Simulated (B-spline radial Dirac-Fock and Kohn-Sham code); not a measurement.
Ds⁹⁺: N4-O23O23 lines in intermediate coupling

System: Ds⁹⁺, [Rn] 5f14 6d1 (predicted ground configuration).

The run's input, task.json:

```json
{"items": [{
  "Z": 110,
  "q": 9,
  "cfg": [[1, 0, 2], [2, 0, 2], [2, 1, 6], [3, 0, 2], [3, 1, 6], [3, 2, 10], [4, 0, 2], [4, 1, 6], [4, 2, 10], [4, 3, 14], [5, 0, 2], [5, 1, 6], [5, 2, 10], [5, 3, 14], [6, 0, 2], [6, 1, 6], [6, 2, 1]],
  "A": 282,
  "rrms": 6.0522,
  "do": ["binding", "quiet", "double"]
}]}
```

Launch: `python xray_run.py task.json out`

Model: relaxed Dirac-Fock hole states (ΔSCF) with Breit and QED corrections and a finite nucleus. Program: a radial atomic solver. The two-hole levels come from diagonalising the Coulomb interaction among the jj configurations; intensities are independent-particle Coulomb rates. Kinetic energies are from the vacuum level. Correlation and solid-state effects are left out. Open outer shells are spectators and are not coupled to the holes.

| kinetic energy (eV) | J | leading jj holes (weight) | leading LS term (weight) |
| --- | --- | --- | --- |
| 136.1 | 0 | O2O2 (1.00) | ³P0 (0.65) |
| 324.1 | 2 | O2O3 (1.00) | ¹D2 (0.68) |
| 327.5 | 1 | O2O3 (1.00) | ³P1 (1.00) |
| 504.9 | 0 | O3O3 (1.00) | ¹S0 (0.65) |
| 512.3 | 2 | O3O3 (1.00) | ³P2 (0.68) |

The intensity is shared as follows: 324.1 eV 45.0 %, 136.1 eV 39.6 %, 512.3 eV 9.4 %, 327.5 eV 4.3 %, 504.9 eV 1.7 %.

The strongest line, by its leading LS label ¹D2, lies at 324.1 eV. The mean weight of the leading component is 1.00 in jj and 0.73 in LS coupling, so jj labels describe these levels better.

Values without a named source are computed, but for edge energies of neutral atoms, which are taken from tables.
